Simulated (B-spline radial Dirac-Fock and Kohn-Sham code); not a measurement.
**X-ray scattering factor of Fm⁸⁶⁺**

System: Fm⁸⁶⁺, [Ne] 3s2 3p2.

The computed values come from an atomic code on a B-spline grid: Dirac-Fock densities. f₀ is the Fourier transform of the spherical electron density, S the Waller-Hartree incoherent function, and s = sin θ/λ. The electron scattering factor follows from the Mott-Bethe formula f_e = 0.023934 Å⁻¹·(Z − f₀)/s².

```tsv
s (Å⁻¹)	f₀	S	f_e (Å)
0	14.000	0.000	–
0.09	13.995	0.007	254.130
0.11	13.992	0.011	170.126
0.14	13.987	0.018	105.033
0.17	13.980	0.026	71.238
0.2	13.973	0.036	51.474
0.25	13.958	0.057	32.949
0.3	13.939	0.081	22.886
0.36	13.913	0.117	15.898
0.44	13.870	0.174	10.648
0.53	13.812	0.250	7.344
0.65	13.719	0.372	4.888
0.78	13.599	0.528	3.399
0.95	13.413	0.765	2.296
1.15	13.156	1.085	1.572
1.4	12.785	1.533	1.065
1.7	12.282	2.114	0.726
2.06	11.620	2.831	0.498
2.5	10.775	3.680	0.342
3.03	9.771	4.600	0.235
3.67	8.668	5.538	0.162
4.46	7.536	6.482	0.111
5.41	6.488	7.425	0.076
```

f₀ starts at the number of electrons, 14, and has fallen to half at s ≈ 4.95 Å⁻¹. The sum of ⟨r²⟩ over the electrons is 0.09205 bohr². For an ion f_e diverges as s goes to zero, because of the net charge.
